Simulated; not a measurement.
Species: H3B, SMILES `B` (charge 0, multiplicity 1).

Problem. Give a relaxed geometry from PBE0-D4/def2-SVP run with an electronic-structure code.

Solution. The relaxation ends at the trigonal planar minimum (the atoms follow the SMILES, hydrogens last).
Bonds (Å): B1–H2 1.206, B1–H3 1.206, B1–H4 1.206. Angles (°): H2–B1–H3 120.0, H2–B1–H4 120.0, H3–B1–H4 120.0.
